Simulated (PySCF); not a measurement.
Geometries of 3 isomers of C4H5BF2, from PBE0-D3(BJ)/def2-SVP geometry optimisation, gas phase (PySCF). One conformer each, no zero-point energy, no frequencies.

Task: Which isomer lies lowest at this level?
A.
```xyz
12
angstrom
F      2.876    0.783    0.053
B      1.899   -0.101    0.009
F      1.989   -1.127    0.832
C      0.670    0.066   -0.956
C     -0.547    0.192   -0.132
C     -1.502    0.895    0.399
C     -1.453   -0.551    0.802
H      0.803    0.940   -1.609
H      0.600   -0.841   -1.583
H     -2.020    1.842    0.522
H     -1.095   -0.832    1.806
H     -2.188   -1.264    0.391
```
B.
```xyz
12
angstrom
C     -2.133    0.706   -0.304
C     -0.915    0.517    0.225
C     -0.061   -0.590   -0.164
C      1.175   -0.868    0.314
B      1.942   -0.081    1.395
F      1.464    0.994    2.009
F      3.151   -0.465    1.770
H     -2.764    1.545   -0.001
H     -2.537    0.023   -1.058
H     -0.534    1.213    0.977
H     -0.485   -1.252   -0.931
H      1.680   -1.747   -0.101
```
C.
```xyz
12
angstrom
F      2.655   -1.287    0.746
B      2.053   -0.171    0.369
F      2.815    0.900    0.222
C      0.536   -0.113    0.106
C     -0.442   -1.046    0.164
C     -1.541   -0.108   -0.251
C     -0.429    0.978   -0.325
H     -0.435   -2.110    0.420
H     -2.326    0.068    0.504
H     -2.036   -0.347   -1.207
H     -0.251    1.394   -1.330
H     -0.545    1.816    0.381
```

Result: B. That is `C=C/C=C\B(F)F`, 5.5 kcal/mol below the next.

| SMILES | atoms numbered as above | E (Eh) | relative (kcal/mol) | relative (kJ/mol) | dipole (D) |
| --- | --- | --- | --- | --- | --- |
| C=C/C=C\B(F)F | [CH2:1]=[CH:2]/[CH:3]=[CH:4]\[B:5]([F:6])[F:7] | -379.37339 | 0.0 | 0.0 | 2.36 |
| FB(F)C1=CCC1 | [F:1][B:2]([F:3])[C:4]1=[CH:5][CH2:6][CH2:7]1 | -379.36463 | 5.5 | 23.0 | 2.33 |
| FB(F)CC1=CC1 | [F:1][B:2]([F:3])[CH2:4][C:5]1=[CH:6][CH2:7]1 | -379.32507 | 30.3 | 126.9 | 1.44 |

As drawn, the highest has a three-membered ring, which the lowest lacks.

Timing: 3 timed runs behind this (PBE0-D3(BJ)/def2-SVP geometry optimisation; inputs of 12 atoms) needed 36 to 84 s of wall time each, on one thread of Arm Neoverse N1 or Arm Neoverse V2 (where recorded). Some hosts were shared, so the times are rough.
